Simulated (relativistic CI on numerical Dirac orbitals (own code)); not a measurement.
## Calculated levels, Lr52+

Computed by Dirac-Coulomb-Breit CI, separate exchange-only KLI orbitals for each configuration, model QED, unscaled Slater integrals (own radial code, finite nucleus).

CI space (outside the closed core [Ar] 3d10 4p6 4d10): 4s2.4f5, 4s2.4f4.5s, 4s2.4f4.5p, 4s2.4f3.5s2, 4s.4f6, 4s2.4f3.5s.5p, 4s2.4f3.5p2, 4s2.4f4.6s. Levels of other configurations are missing.

The lowest level is 4s2.4f5 4G°_5/2, with 35 % of that term; Hund's rules for 4s2.4f5 give 6H° with J = 5/2, of which the calculation keeps J, while another term leads.

```
No.  Configuration  Term     J  E (cm⁻¹)   %  Lifetime (s)  jj configuration (%)
  1        4s2.4f5   4G°   5/2         0  35                        4f5/2^5 (96)
  2        4s2.4f5   6H°   7/2    176045  40      4.74e-06    4f5/2^4 4f7/2 (96)
  3        4s2.4f5   6H°   5/2    189995  31      5.46e-06    4f5/2^4 4f7/2 (94)
  4        4s2.4f5   4F°   3/2    197925  38      9.01e-06    4f5/2^4 4f7/2 (97)
  5        4s2.4f5   6F°   1/2    216295  36      3.22e-03    4f5/2^4 4f7/2 (94)
  6        4s2.4f5   2L°  15/2    221595  29                  4f5/2^4 4f7/2 (98)
  7        4s2.4f5   6H°   9/2    230703  22      2.55e-04    4f5/2^4 4f7/2 (91)
  8        4s2.4f5   4I°  11/2    244210  21      2.35e-02    4f5/2^4 4f7/2 (94)
  9        4s2.4f5   2K°  13/2    250301  22      4.60e-03    4f5/2^4 4f7/2 (93)
 10        4s2.4f5   2G°   7/2    266092  18      5.26e-05    4f5/2^4 4f7/2 (84)
 11        4s2.4f5   2G°   9/2    291598  17      1.80e-04    4f5/2^4 4f7/2 (85)
 12        4s2.4f5   2D°   5/2    311604  18      2.83e-05    4f5/2^4 4f7/2 (88)
 13        4s2.4f5   2H°  11/2    321908  23      3.41e-04    4f5/2^4 4f7/2 (85)
 14        4s2.4f5   4P°   3/2    335119  26      1.64e-04    4f5/2^4 4f7/2 (94)
 15        4s2.4f5   6H°   9/2    387236  35      2.48e-06  4f5/2^3 4f7/2^2 (91)
 16        4s2.4f5   6F°   5/2    397108  34      2.24e-06  4f5/2^3 4f7/2^2 (95)
 17        4s2.4f5   4M°  15/2    403405  35      5.32e-06  4f5/2^3 4f7/2^2 (98)
 18        4s2.4f5   4F°   3/2    409105  46      3.45e-06  4f5/2^3 4f7/2^2 (96)
 19        4s2.4f5   6H°  11/2    409365  41      4.92e-06  4f5/2^3 4f7/2^2 (89)
 20        4s2.4f5   2G°   7/2    412381  22      3.06e-06  4f5/2^3 4f7/2^2 (86)
 21        4s2.4f5   2P°   1/2    414585  50      3.36e-06  4f5/2^3 4f7/2^2 (93)
 22        4s2.4f5   4L°  13/2    416475  32      5.93e-06  4f5/2^3 4f7/2^2 (92)
 23        4s2.4f5   4M°  17/2    420339  53      7.20e-06  4f5/2^3 4f7/2^2 (99)
 24        4s2.4f5   4D°   7/2    429811  25      2.51e-05    4f5/2^4 4f7/2 (72)
 25        4s2.4f5   4F°   5/2    439853  17      3.72e-06  4f5/2^3 4f7/2^2 (86)
 26        4s2.4f5   4G°   7/2    441847  35      7.29e-06  4f5/2^3 4f7/2^2 (84)
 27        4s2.4f5   6F°   9/2    447176  27      6.43e-06  4f5/2^3 4f7/2^2 (86)
 28        4s2.4f5   4L°  15/2    451337  48      1.11e-05  4f5/2^3 4f7/2^2 (96)
 29        4s2.4f5   2N°  19/2    452166  37      2.24e-03  4f5/2^3 4f7/2^2 (96)
 30        4s2.4f5   2N°  21/2    452500  46                4f5/2^3 4f7/2^2 (98)
```

Energies count from the lowest computed level; ° marks odd parity; lifetimes are radiative, by E1, M1, E2, M2 decay to levels of this space only; some are left blank where a channel outside the calculation adds to the decay or the decay crosses a small, uncertain gap. Filled j subshells are mostly left out of the jj labels.

The mean weight of the leading LS term, summed over parents, in these 30 levels is 32 %, and that of the leading jj configuration (from the same eigenvectors) 92 %, so jj coupling describes them better and the LS labels are nominal.

At this charge energies of transitions that change n are usually good to better than 1 %, and those within a shell (Δn = 0) to a few per cent.

LS names give the leading component of a level, which can be under half, so a name can repeat, a term be missing and a line seem to break the LS rules.

Run time: the calculation behind this took 2.2 s (wall time) on one thread (processor not recorded).
